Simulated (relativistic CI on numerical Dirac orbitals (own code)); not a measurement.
**Cm⁴⁹⁺: sensitivity of the levels to the model**

Base calculation: Dirac-Coulomb-Breit CI, separate exchange-only KLI orbitals for each configuration, QED by a radiative potential, unscaled Slater integrals.

Configurations in the expansion (outside the closed core [Ar] 3d10): 4s2 4p6 4d10 4f, 4s2 4p6 4d9 4f2, 4s2 4p5 4d10 4f2, 4s2 4p6 4d10 5s, 4s2 4p6 4d10 5p, 4s 4p6 4d10 4f2, 4s2 4p6 4d9 4f 5s, 4s2 4p6 4d10 5d, 4s2 4p6 4d10 5f, 4s2 4p6 4d9 4f 5p, 4s2 4p6 4d10 5g, 4s2 4p6 4d10 6s, 4s2 4p5 4d10 4f 5s, 4s2 4p6 4d10 6p, 4s2 4p6 4d9 4f 5f, 4s2 4p6 4d10 6d, 4s2 4p6 4d10 6f, 4s 4p6 4d10 5s2, 4s2 4p6 4d10 7s, 4s2 4p6 4d10 7p, 4s 4p6 4d10 4f 5p, 4s 4p6 4d10 5p2, 4s2 4p6 4d10 8s, 4p6 4d10 4f3, 4p6 4d9 4f4, 4p5 4d10 4f4, 4p6 4d9 4f3 5s. Double excitations out of closed p, d and f shells are left out; levels of such configurations are missing from the list, as are those of other unlisted configurations, and high levels can miss mixing partners. These lack a partner that the ground configuration has and come out too high: 4s2 4p6 4d9 4f 5p, 4s2 4p5 4d10 4f 5s, 4s2 4p6 4d9 4f 5f.

Variants: (1) configuration mixing switched off; (2) one mean potential for all configurations. Shifts of the energy above 4s2 4p6 4d10 4f 2F°_5/2, in cm⁻¹, for the lowest level and the first level of each name with at least 55 % of one term (blank where a level changes its place among those of its configuration and J or its character, or is not in the variant):

| Level | Base | Δ(1) | Δ(2) |
| --- | --- | --- | --- |
| 4s2 4p6 4d10 4f 2F°_5/2 | 0 | 0 | 0 |
| 4s2 4p6 4d10 4f 2F°_7/2 | 158462 | 0 | +50 |
| 4s2 4p6 4d9 4f2 4F_3/2 | 2446039 | -1236 | -1853 |
| 4s2 4p6 4d9 4f2 4P_1/2 | 2571048 | -425 | -1848 |
| 4s2 4p6 4d9 4f2 4K_15/2 | 2625858 | -1800 | -1870 |
| 4s2 4p6 4d9 4f2 2L_17/2 | 2672580 | -1747 | -1871 |
| 4s2 4p6 4d9 4f2 2D_3/2 | 2684932 | -1042 | -1867 |
| 4s2 4p6 4d9 4f2 4K_17/2 | 2787564 | -1772 | -1886 |

At this charge energies of transitions that change n are usually good to better than 1 %, and those within a shell (Δn = 0) to a few per cent.

Ionisation energy from the two ground configurations alone: base 2587.52 eV. The NIST ASD value (theoretical) is 2580 eV.

LS names give the leading component of a level, which can be under half, so a name can repeat, a term be missing and a line seem to break the LS rules.

Run times: 3 timed runs behind this needed 2.8 to 3.9 s of wall time each, on one thread of Intel Xeon Platinum 8375C (Ice Lake). The hosts were shared with other jobs, which can slow a run.
